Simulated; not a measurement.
Reactions of C2H10BNSi, SMILES `CB(C)[SiH2]N`.

Isolated molecules relaxed with PBE0-D4/def2-TZVP; ΔE leaves out vibrations. CCSD(T)/CBS is the MP2 limit (def2-TZVPP, def2-QZVPP) plus CCSD(T) − MP2 in def2-TZVPP, frozen cores. This one scheme is used for every species. For Ga outer-core shells are correlated without core-valence functions, which leaves a few kJ/mol of doubt a bond. Scalar relativity is left out up to krypton. Each species was taken in one conformer, which may not be the lowest.

Task: Order these by ΔE at CCSD(T)/CBS, lowest first. (Estimate.)
A. `CB(C)[SiH2]N` + `CCN` → `NCC[SiH2]N` + `CBC`
B. `CB(C)[SiH2]N` + `C[SiH2]O` → `C[SiH2]O[SiH2]N` + `CBC`
C. `CB(C)[SiH2]N` + H₂S → `N[SiH2]S` + `CBC`
D. `CB(C)[SiH2]N` + `N[SiH2][GaH2]` → `C[SiH](N)[GaH2]` + `CB[SiH2]N`
E. `CB(C)[SiH2]N` + acetaldehyde → `C[SiH2]N` + `CB(C)C=O`
F. `CB(C)[SiH2]N` + `[AlH2][SH]` → `N[SiH2][S][AlH2]` + `CBC`

Result: B (-1.65 eV), F (-1.08 eV), C (-0.97 eV), E (-0.42 eV), A (-0.23 eV), D (+0.03 eV).

Largest T1 diagnostic: 0.014, for `CC=O`.

Wall-clock times of runs on species here: PBE0-D4/def2-TZVP vibrational analysis (14 runs), 2.9 s to 4.7 min each. They ran on 2 to 4 threads of various Arm Neoverse and Intel Xeon processors (where recorded). Some shared hosts; development build.
